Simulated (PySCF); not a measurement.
Run record: geometry optimisation, `[Cl][Zr+2]12345678([Cl])(<-[cH]9[cH]->1[cH]->2[cH-]->3[cH]->49)<-[cH]1[cH]->5[cH]->6[cH-]->7[cH]->81` (ZrCp2Cl2).

Computed with PBE0-D3(BJ)/def2-SVP geometry optimisation, gas phase, def2 core potentials past Kr (PySCF 2.14.0). Start geometry: GFN2-xTB. The input is one job of a driver script: a line of settings, then coordinates in Å.

Input:
```
{"job": {"xc": "PBE0", "basis": "def2-SVP", "d3": "d3bj", "grid": 1, "maxiter": 30, "kind": "geom"}, "charge": 0, "multiplicity": 1}
Zr     0.693470    -0.001020     0.000660
C     -1.317930     0.187420     1.448500
C     -0.403830     1.182350     1.866530
C      0.719930     0.528400     2.431550
C      0.508830    -0.862350     2.341020
C     -0.741350    -1.078890     1.712450
H     -2.334810     0.362460     1.119890
H     -0.586910     2.251180     1.884430
H      1.552850     1.013960     2.926920
H      1.147740    -1.630090     2.760350
H     -1.233810    -2.038870     1.605410
C     -1.172060    -0.618460    -1.528700
C      0.010410    -1.163720    -2.076360
C      0.848260    -0.090320    -2.464140
C      0.178290     1.117770    -2.163250
C     -1.065090     0.794800    -1.575710
H     -2.059520    -1.180300    -1.262220
H      0.198870    -2.213730    -2.266880
H      1.796360    -0.179970    -2.983290
H      0.517200     2.112610    -2.427780
H     -1.855880     1.501570    -1.352850
Cl     2.295610     1.690940     0.013500
Cl     2.303370    -1.685720    -0.010020
```

Output:
```
step   0  E = -1353.44788137  max force = 0.020423
step   1  E = -1353.45692594  max force = 0.007690
step   2  E = -1353.45940236  max force = 0.006639
step   3  E = -1353.46077516  max force = 0.002755
step   4  E = -1353.46080437  max force = 0.001914
step   5  E = -1353.46085230  max force = 0.000910
step   6  E = -1353.46089243  max force = 0.000619
step   7  E = -1353.46092048  max force = 0.000706
step   8  E = -1353.46092618  max force = 0.000802
step   9  E = -1353.46092404  max force = 0.000770
step  10  E = -1353.46091911  max force = 0.000596
step  11  E = -1353.46092114  max force = 0.000621
step  12  E = -1353.46091929  max force = 0.000487
step  13  E = -1353.46091834  max force = 0.000433
step  14  E = -1353.46091749  max force = 0.000391
optimisation converged
```

Energies in Eh; «max force» is the largest Cartesian gradient component in Eh/bohr.

Problem. Give the first gradient maximum in eV/Å.

Solution. With 1 Eh/bohr = 51.422 eV/Å, 1.050 eV/Å.

Problem. How much energy does the optimisation release, in eV?

Solution. E(step 0) − E(last step) = 0.013036 Eh, which is 0.355 eV.

Summary of the converged run: final energy -1353.46092 Eh after 14 steps; dipole 4.57 D.

Problem. Where do the atoms end?

Solution. 0.076 Å rms from the input after alignment:
```
atom  x, y, z in Å
Zr1    0.6845   -0.0034    0.0008
C2    -1.3354    0.2206    1.4746
C3    -0.4191    1.2067    1.9008
C4     0.7011    0.5454    2.4725
C5     0.4802   -0.8419    2.3851
C6    -0.7677   -1.0509    1.7432
H7    -2.3076    0.4038    1.0205
H8    -0.5450    2.2851    1.8108
H9     1.5913    1.0302    2.8682
H10    1.1703   -1.6206    2.7025
H11   -1.2207   -2.0181    1.5267
C12   -1.1845   -0.6342   -1.5326
C13   -0.0235   -1.1892   -2.1105
C14    0.8182   -0.1243   -2.5179
C15    0.1604    1.0906   -2.2199
C16   -1.0676    0.7837   -1.5925
H17   -2.0288   -1.1931   -1.1311
H18    0.2076   -2.2496   -2.1933
H19    1.8086   -0.2254   -2.9586
H20    0.5559    2.0888   -2.3955
H21   -1.8070    1.5063   -1.2496
Cl22   2.2659    1.8213   -0.0018
Cl23   2.2629   -1.8318   -0.0022
```

The run took 5.7 min wall, 13 min CPU on Intel Xeon 6975P-C, 2 threads, shared host with 192 logical CPUs at a one-minute load of 56, and the process peaked at 1.8 GiB of memory.
Labels such as C1 count atoms from 1, the log's own numbers from 0.
